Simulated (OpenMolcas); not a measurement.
**Pa3+ in a point-charge field**

Pa3+ among 4 point charges of -0.5 e arranged as a tetrahedron (Td), 2.43 Å from the ion.

| Item | Value |
| --- | --- |
| Program | OpenMolcas |
| Method | CASSCF |
| Basis | ANO-RCC-VDZP [8s7p5d3f1g] |
| Scalar Hamiltonian | DKH2, point nucleus |
| Active space | 2 electrons in 7 orbitals (5f) |
| State averaging | 2S+1 = 3 even, 21 roots; 2S+1 = 1 even, 28 roots kept (CI in the orbitals of an earlier block) |
| Spin-orbit coupling | RASSI with atomic mean-field integrals over the reference wave functions |

The lowest spin-free states (labels of Td), above the lowest:

```
State  Degeneracy  E (cm-1)  Free-ion L (%)
  3T1           3       0.0         H (100)
   3E           2      44.5         H (100)
  3T2           3     243.0         H (100)
  3T1           3     303.2         H (100)
  3A2           1      4034         F (100)
  3T2           3      4201         F (100)
  3T1           3      4249         F (100)
  1T2           3      4984         G (100)
   1E           2      5038         G (100)
  1T1           3      5101         G (100)
  1A1           1      5184         G (100)
   1E           2     14217          D (99)
  1T2           3     14696          D (99)
  1A2           1     17365         I (100)
   1E           2     17367          I (99)
  1T2           3     17369          I (99)
  1T2           3     17759         I (100)
  1T1           3     17824         I (100)
  1A1           1     17900         I (100)
  3T1           3     18960         P (100)
```

The lowest levels with spin-orbit coupling:

```
E (cm-1)  Degeneracy  Label      2S+1     J  |mJ| (%)
     0.0           3     T2         3  3.98    3 (58)
   145.3           2      E         3  3.98    2 (50)
   200.2           3     T1         3  3.98    1 (58)
   268.7           1     A1         3  3.98    0 (58)
    4992           3     T1         3  4.98    3 (57)
    5002           2      E         3  4.93    2 (50)
    5100           3     T2         3  4.79    2 (33)
    5184           3     T1         3  4.98    5 (35)
    5570           2      E         3  2.10    2 (50)
    5598           3     T2         3  2.38    1 (63)
    8927           3     T2  3 (57 %)  3.87    3 (53)
    9009           3     T1  3 (54 %)  4.07    1 (55)
    9013           2      E  3 (51 %)  4.02    2 (50)
    9014           1     A1  3 (57 %)  4.27    0 (53)
    9082           1     A2         3  3.19    2 (98)
    9100           3     T2         3  3.34    1 (36)
    9147           3     T1         3  3.17    3 (41)
    9613           1     A1         3  5.78    4 (82)
    9625           3     T1         3  5.82    4 (33)
    9634           3     T2         3  5.92    5 (42)
```

Powder χT (cm3 K/mol): 1.05 at 2 K, 1.09 at 10 K, 1.29 at 50 K, 1.46 at 100 K, 1.6 at 200 K, 1.64 at 300 K. The effective moment at 300 K is 2.828 √(χT) = 3.62 μB.

Hund's rules give f2 the level 3H4 with g = 0.800, so an isolated free-ion multiplet has χT = g² J(J+1) / 8 = 1.600 cm3 K/mol. The computed 1.637 at 300 K differs by +2 %, through the field's splitting, the mixing of terms and any other multiplet in reach.

Stevens parameters of the J = 4 multiplet, which is 269 cm-1 wide (cm-1, z along the main axis): B40 = 8.300e-02, B44 = 4.151e-01, B60 = -2.503e-05, B64 = 5.261e-04.

Point charges carry no covalency, so the field is a model and not that of real ligands. No measured value stands beside these numbers.

Cost: the OpenMolcas run behind this needed 9.3 s of wall time on one thread (processor not recorded).
